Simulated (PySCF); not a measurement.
Chain-length series, n-germane silyl/silyl (end groups after the name). All species are isolated molecules in the gas phase. One relaxed conformer stands for each flexible species; it need not be the lowest. Strings in code marks are SMILES.

The numbers are results of r2SCAN-D4/def2-TZVP // r2SCAN-D4/def2-SVP (PySCF), not measurements. Delta-SCF ions had no search for a lower state. 

```
n                                                                                species  vertical ionisation energy (Delta-SCF) (eV)
-  -------------------------------------------------------------------------------------  -------------------------------------------
2                                  `[SiH3][GeH2][GeH2][SiH3]` (Si–Ge–Ge–Si torsion 178°)                                         9.13
3  `[SiH3][GeH2][GeH2][GeH2][SiH3]` (Si–Ge–Ge–Ge torsion 175°, Ge–Ge–Ge–Si torsion 178°)                                         8.72
4                                                 `[SiH3][GeH2][GeH2][GeH2][GeH2][SiH3]`                                         8.42
5                                           `[SiH3][GeH2][GeH2][GeH2][GeH2][GeH2][SiH3]`                                         8.18
6                                     `[SiH3][GeH2][GeH2][GeH2][GeH2][GeH2][GeH2][SiH3]`                                         8.00
7                             `[GeH2]([GeH2][SiH3])[GeH2][GeH2][GeH2][GeH2][GeH2][SiH3]`                                         7.84
```

Question: Fit the vertical ionisation energy (Delta-SCF) to a + b/n by least squares and give the limit of the infinite chain.

Answer: a = 7.44 eV and b = 3.54 eV, with a largest residual of 0.11 eV. The limit a is a rough one, since the points curve away from the straight line: at n = 7 the computed value lies below the fit and is still falling faster than the fit does.
